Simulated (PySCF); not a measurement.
C₄H₈F₂Si.
Atom-mapped SMILES: `[F:1][CH:2]([F:3])[CH2:4][C@H:5]1[CH2:6][SiH2:7]1` (hydrogens: H8 on C2; H9, H10 on C4; H11 on C5; H12, H13 on C6; H14, H15 on Si7)

The same species was optimised twice, with GFN2-xTB and with PBE0-D3(BJ)/def2-SVP (PySCF), and the same property calculations (PySCF, gas phase) were run on both structures.

```tsv
coordinate	GFN2-xTB	PBE0-D3(BJ)/def2-SVP	change
C5–Si7 (Å)	1.892	1.868	-0.024
C6–Si7 (Å)	1.884	1.863	-0.021
C2–C4 (Å)	1.518	1.507	-0.011
C2–F3 (Å)	1.358	1.353	-0.005
F1–C2 (Å)	1.358	1.355	-0.003
C4–C5 (Å)	1.510	1.509	-0.001
C5–C6 (Å)	1.537	1.538	+0.001
C2–C4–C5 (°)	110.9	113.5	+2.6
C4–C5–C6 (°)	116.9	118.6	+1.7
F1–C2–F3 (°)	105.8	107.4	+1.6
F3–C2–C4 (°)	111.3	109.8	-1.5
C4–C5–Si7 (°)	121.5	122.6	+1.1
C5–Si7–C6 (°)	48.0	48.7	+0.7
C5–C6–Si7 (°)	66.3	65.8	-0.5
F1–C2–C4 (°)	111.0	110.6	-0.4
F1–C2–C4–C5 (°)	67	66	-1
C2–C4–C5–C6 (°)	-161	-159	+2
```

Rotational constants: A = 4575, B = 1180, C = 999.3 MHz (GFN2-xTB) against A = 4597, B = 1179, C = 999.9 MHz (PBE0-D3(BJ)/def2-SVP). Point groups within 0.08 Å: C1 and C1.

On the GFN2-xTB structure: lowest triplet, Tamm–Dancoff (eV) 4.99 [CAM-B3LYP/def2-SVPD]; isotropic polarisability (au) 75.9 [CAM-B3LYP/def2-SVPD]; HOMO (eV) -8.27 [CAM-B3LYP/def2-SVPD]; LUMO (eV) 0.98 [CAM-B3LYP/def2-SVPD]; dipole (D) 2.34 [CAM-B3LYP/def2-SVPD]; HOMO (eV) -6.98 [PBE0/pcSseg-1]; LUMO (eV) 0.28 [PBE0/pcSseg-1]; dipole (D) 2.13 [PBE0/pcSseg-1]; GIAO shielding of F1 (ppm) 309.7 [PBE0/pcSseg-1]; GIAO shielding of C2 (ppm) 62.5 [PBE0/pcSseg-1]; GIAO shielding of F3 (ppm) 303.9 [PBE0/pcSseg-1]; GIAO shielding of C4 (ppm) 143.9 [PBE0/pcSseg-1]; GIAO shielding of C5 (ppm) 181.6 [PBE0/pcSseg-1]; GIAO shielding of C6 (ppm) 186.7 [PBE0/pcSseg-1]; GIAO shielding of Si7 (ppm) 493.9 [PBE0/pcSseg-1].

**Question.** What do these properties become on the PBE0-D3(BJ)/def2-SVP structure?

**Answer.** 
```csv
property,level,on GFN2-xTB,on PBE0-D3(BJ)/def2-SVP,change
"lowest triplet, Tamm–Dancoff (eV)",CAM-B3LYP/def2-SVPD,4.99,5.09,+0.10
isotropic polarisability (au),CAM-B3LYP/def2-SVPD,75.9,76.5,+0.6
HOMO (eV),CAM-B3LYP/def2-SVPD,-8.27,-8.27,0.00
LUMO (eV),CAM-B3LYP/def2-SVPD,0.98,1.02,+0.04
dipole (D),CAM-B3LYP/def2-SVPD,2.34,2.27,-0.07
"energy, GFN2-xTB geometry as zero (kcal/mol)",CAM-B3LYP/def2-SVPD,0.0,-1.1,-1.1
HOMO (eV),PBE0/pcSseg-1,-6.98,-6.97,+0.01
LUMO (eV),PBE0/pcSseg-1,0.28,0.36,+0.08
dipole (D),PBE0/pcSseg-1,2.13,2.07,-0.06
"energy, GFN2-xTB geometry as zero (kcal/mol)",PBE0/pcSseg-1,0.0,-1.3,-1.3
GIAO shielding of F1 (ppm),PBE0/pcSseg-1,309.7,311.8,+2.1
GIAO shielding of C2 (ppm),PBE0/pcSseg-1,62.5,64.3,+1.8
GIAO shielding of F3 (ppm),PBE0/pcSseg-1,303.9,305.2,+1.3
GIAO shielding of C4 (ppm),PBE0/pcSseg-1,143.9,143.6,-0.3
GIAO shielding of C5 (ppm),PBE0/pcSseg-1,181.6,183.0,+1.4
GIAO shielding of C6 (ppm),PBE0/pcSseg-1,186.7,186.8,+0.1
GIAO shielding of Si7 (ppm),PBE0/pcSseg-1,493.9,484.8,-9.1
```

The heavy atoms differ by 0.026 Å rms after alignment. Among bonds between heavy atoms C5–Si7 changes most (-0.024 Å). Changes are differences of the printed values. Neither structure is proved a minimum here.

Conformer computed: `[F:1][CH:2]([F:3])[CH2:4][C@H:5]1[CH2:6][SiH2:7]1`: F1–C2–C4–C5 66°, C2–C4–C5–C6 -159°.

Wall-clock times with 15 atoms in the input: PBE0/pcSseg-1 NMR shielding (2 runs), 21 to 31 s each; PBE0-D3(BJ)/def2-SVP geometry optimisation, 1.9 min; TDDFT CAM-B3LYP/def2-SVPD (2 runs), 81 s to 2.5 min each. They ran on one thread of Arm Neoverse N1 or Arm Neoverse V1. The times give a sense of scale, and aren't a controlled comparison. The hosts were shared, so the times are rough.
